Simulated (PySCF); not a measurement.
## Telling isomers of C$_{9}$H$_{6}$O apart by NMR

Computational details: GFN2-xTB geometry, PBE0/pcSseg-1 with gauge-including orbitals, in PySCF (non-relativistic Hamiltonian, isolated molecule, single conformer, rapidly exchanging positions averaged).

Chemical shifts δ = σref − σ; ¹H (σref 31.72) and ¹³C (σref 186.93) vs TMS, all at this level. Where no couplings were computed, multiplicities follow the n + 1 count of equivalent neighbours, and m marks all less simple cases (inequivalent or close neighbours, rings, F or P nearby). Shifts are as computed. Against solution values, carbons near 30 ppm lie about +3 ppm off and those near 130 ppm about +5 ppm. Of 1211 compounds with measured shifts, 218 miss one by over three times the rms of a fit or turn the order of signals round; such compounds aren't used in these exercises.

(1) Tabulate the signals of `C#CC(=O)c1ccccc1`, `C#Cc1ccc(C=O)cc1`, `C#Cc1ccccc1C=O` and their relative energies.

(2) What is the quickest way to tell C#Cc1ccc(C=O)cc1 from C#Cc1ccccc1C=O?

(3) What is the quickest way to tell C#CC(=O)c1ccccc1 from C#Cc1ccc(C=O)cc1?

(4) What is the quickest way to tell C#CC(=O)c1ccccc1 from C#Cc1ccccc1C=O?

## Answers

(1) 
```tsv
SMILES	carbon types	δC	δH	E rel. (kcal/mol)
C#CC(=O)c1ccccc1	3×C 6×CH	180.7, 141.7, 140.4, 136.8, 133.9, 89.6, 84.4	8.69 (d, 2H), 7.90 (m, 1H), 7.82 (m, 2H), 2.93 (s, 1H)	2.2
C#Cc1ccc(C=O)cc1	3×C 6×CH	195.3, 139.8, 139.7, 136.6, 133.2, 93.1, 88.6	10.19 (s, 1H), 8.19 (m, 2H), 8.05 (m, 2H), 3.15 (s, 1H)	0.0
C#Cc1ccccc1C=O	3×C 6×CH	196.1, 141.5, 141.3, 139.5, 134.6, 134.1, 131.5, 96.4, 84.7	10.94 (s, 1H), 8.46 (d, 1H), 8.03 (d, 1H), 7.82 (m, 1H), 7.78 (m, 1H), 3.30 (s, 1H)	1.2
```

Energies are electronic energies at PBE0/pcSseg-1 on these geometries, without zero-point or thermal terms, each for the one conformer computed, which needn't be the lowest.

(2) Count the carbon signals: 7 against 9. The first has an alkyne carbon (C) at 88.6 ppm, the second an alkyne carbon (C) at 84.7 ppm. Their most deshielded carbons lie at 195.3 and 196.1 ppm. In the proton spectra the most deshielded non-exchanging signals are 10.19 (s, 1H) and 10.94 (s, 1H).

(3) Both give the same number of carbon signals, with the same numbers of each carbon type, so the positions decide. The first has a carbonyl carbon of an ynone (C) at 180.7 ppm, the second an aldehyde carbonyl carbon (CH) at 195.3 ppm. In the proton spectra the most deshielded non-exchanging signals are 8.69 (d, 2H) and 10.19 (s, 1H).

(4) Count the carbon signals: 7 against 9. The first has a carbonyl carbon of an ynone (C) at 180.7 ppm, the second an aldehyde carbonyl carbon (CH) at 196.1 ppm. In the proton spectra the most deshielded non-exchanging signals are 8.69 (d, 2H) and 10.94 (s, 1H).

Cost: 3 timed runs behind this (PBE0/pcSseg-1 NMR shielding; inputs of 16 atoms) took 32 to 97 s of wall time each, on one thread of Arm Neoverse V1 (where recorded). Some hosts were shared with other jobs.
